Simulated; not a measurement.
# Ligand exchange: C4H7F + KNH2 → C4H9N + KF

Species: C4H7F `FC1CCC1`, singlet; KNH2 `[NH2][K]`, singlet; C4H9N (cyclobutylamine) `NC1CCC1`, singlet; KF, singlet. The partners trade F for NH2: C–F and K–NH2 bonds give way to C–NH2 and K–F.

Shapes, held fixed at every level: PBE0-D4/def2-TZVP. Flexible molecules stand in one conformer, not always the lowest. Programs: an electronic-structure code. The zero-point and thermal change to 298 K, harmonic and unscaled (PBE0-D4/def2-TZVP), is +8.6 kJ/mol.

```json
{"level": "HF/def2-SVP", "kind": "Hartree–Fock", "ΔH(298 K) (kJ/mol)": "-152.8", "less CCSD(T)/def2-TZVPP": "-9.6"}
{"level": "SPW92/def2-TZVPP", "kind": "LDA", "ΔH(298 K) (kJ/mol)": "-146.8", "less CCSD(T)/def2-TZVPP": "-3.6"}
{"level": "PBE-D4/def2-TZVPP", "kind": "GGA", "ΔH(298 K) (kJ/mol)": "-147.7", "less CCSD(T)/def2-TZVPP": "-4.5"}
{"level": "BHLYP-D4/def2-TZVPP", "kind": "global hybrid", "ΔH(298 K) (kJ/mol)": "-151.4", "less CCSD(T)/def2-TZVPP": "-8.2"}
{"level": "r2SCAN0-D4/def2-TZVPP", "kind": "global hybrid", "ΔH(298 K) (kJ/mol)": "-149.6", "less CCSD(T)/def2-TZVPP": "-6.4"}
{"level": "MP2/def2-SVP", "kind": "perturbation theory", "ΔH(298 K) (kJ/mol)": "-161.2", "less CCSD(T)/def2-TZVPP": "-18.0"}
{"level": "CCSD/def2-SVP", "kind": "coupled cluster or CI", "ΔH(298 K) (kJ/mol)": "-156.0", "less CCSD(T)/def2-TZVPP": "-12.8"}
{"level": "CCSD(T)/def2-TZVPP", "kind": "coupled cluster or CI", "ΔH(298 K) (kJ/mol)": "-143.2", "less CCSD(T)/def2-TZVPP": "0.0"}
```

The highest level, CCSD(T)/def2-TZVPP, gives ΔH(298 K) = -143.2 kJ/mol; the levels span -161.2 to -143.2. The column of differences is taken from that level and isn't an error. No measured value is set beside it here. Correlated rows may include outer-core shells of K, which these sets cover unevenly.

Run times: 28 timed runs behind this (inputs of 2 to 14 atoms) took 0.25 s to 3.5 min of wall time each (median 2 s), on 2 to 4 threads of Arm Neoverse V1 (where recorded). For example: CCSD(T)/def2-SVP single point (4 runs), 0.25 to 7 s each; BHLYP-D4/def2-TZVPP single point (4 runs), 0.4 to 2.9 s each; r2SCAN0-D4/def2-TZVPP single point (4 runs), 0.7 to 4.6 s each; PBE0-D4/def2-TZVP vibrational analysis (4 runs), 3.5 s to 3.1 min each. The times give a sense of scale, and aren't a controlled comparison. Some hosts were shared with other jobs. The program was a development build.
